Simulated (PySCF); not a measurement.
C3H12Si3, SMILES C1CC[SiH]1[SiH2][SiH3].

The structure is a stationary point at PBE0-D3(BJ)/def2-SVP. This is a generated structure with no PubChem entry under its InChIKey; it may be hypothetical. The values are those of a single conformer.

Two levels are set side by side: TDA-PBE/def2-SVPD (PySCF) and TDA-M06-2X/def2-SVPD (PySCF). Vertical, same geometry. The lowest singlet is HOMO→LUMO 94 % with PBE and HOMO→LUMO+1 92 % with the other functional; states are paired by order. Differences are taken from unrounded values.

```csv
quantity,TDA-M06-2X
lowest singlet excitation (eV),6.18
lowest triplet excitation (TDA) (eV),5.69
```

Problem. What does TDA-PBE give, and how far is it from TDA-M06-2X? (The exact figures need the calculation; the answer reports its results.)

Solution. 
```
quantity                              TDA-PBE  TDA-PBE minus TDA-M06-2X
------------------------------------  -------  ------------------------
lowest singlet excitation (eV)           5.72                     -0.46
lowest triplet excitation (TDA) (eV)     5.19                     -0.50
```

A lower first singlet is the usual sign of a functional without exact exchange. Differences between two approximate levels are no errors against the true value.

Rough cost on one machine, each run with all the roots and properties that it gave: TDA-M06-2X against TDA-PBE about 10 times.
